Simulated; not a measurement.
The numbers below are computed, except where a source is named.
Kinetic energies: the exact non-interacting value of the Kohn-Sham orbitals and orbital-free approximations, as 100 (|E| - |E exact|)/|E exact|, negative where the magnitude is too small. Species: Bk4+ [Rn] 5f7; Zn [Ar] 3d10 4s2; Sc3+ [Ar]. Level of theory: non-relativistic Kohn-Sham, PBE, spin-polarised, spherical densities, point nucleus (a radial shooting solver on a logarithmic mesh with Libxc functionals). Every spin shell is full or empty, so the densities are truly spherical. Functionals are evaluated on that one density, not self-consistently.

\begin{tabular}{lrrr}
functional & Bk4+ & Zn & Sc3+ \\ \hline
exact (hartree) & 29096.0 & 1777.93 & 758.079 \\
Thomas-Fermi & -4.32 & -6.35 & -6.89 \\
TF + vW & +28.86 & +43.00 & +49.13 \\
TF + vW/9 & -0.64 & -0.87 & -0.67 \\
TF + vW/5 & +2.31 & +3.52 & +4.31 \\
APBEK & +0.06 & -0.01 & +0.17 \\
revAPBEK & +0.18 & +0.23 & +0.48 \\
Thakkar & -0.82 & -0.55 & -0.24 \\
Pearson & -0.77 & -1.29 & -1.40 \\
\end{tabular}

Time and hardware: 3 timed runs behind this needed 0.14 to 0.36 s of wall time each, on one thread (processor not recorded).
